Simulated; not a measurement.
Consider the substitution at a C–N bond: `CCCCNC(C)C` + `C[O][In]([OH])[OH]` → `C[O][In]([OH])[O]C(C)C` + `CCCCN`.

Calculated with an electronic-structure code (gas phase, PBE0-D4/def2-TZVP geometries, no zero-point term in ΔE). CCSD(T)/CBS adds triple-zeta CCSD(T) − MP2 to the extrapolated MP2 energy (def2 sets, frozen cores). DFT in def2-TZVPP. B3LYP here is the variant with VWN-RPA as its local correlation; programs differ in this. Elements past krypton have def2 core potentials. For In outer-core shells are correlated without core-valence functions, which leaves a few kJ/mol of doubt a bond. One conformer a species, not always the lowest.

| level | ΔE (kJ/mol) |
| --- | --- |
| PBE-D4 | 6.5 |
| r2SCAN-D4 | 3.2 |
| B3LYP-D4 | 5.0 |
| PBE | 6.5 |
| PBE0 | 8.5 |
| SCS-MP2/def2-TZVPP | 8.6 |
| MP2/def2-QZVPP | 9.7 |
| SCS-MP2/def2-QZVPP | 8.4 |

Question: What does CCSD(T)/CBS give? (An estimate is asked.)

Answer: The calculation gave: +5.4 kJ/mol. The listed levels differ from it by 1.1, -2.2, -0.4, 1.1, 3.1, 3.2, 4.3, 3.0 kJ/mol.

Largest T1 diagnostic among the species: 0.017.

CCSD(T)/CBS has its own doubt, a few kJ/mol and more with outer-core shells, so smaller differences from it don't rank the levels.

Wall times of runs on species here: CCSD(T)/def2-TZVPP single point (4 runs), 7 s to 2.9 min each. They ran on 2 to 4 threads of AMD EPYC 7R13 or Intel Xeon 6975P-C (where recorded), plus one NVIDIA H100 GPU for 3 of the runs. Some shared hosts and GPUs; development build.
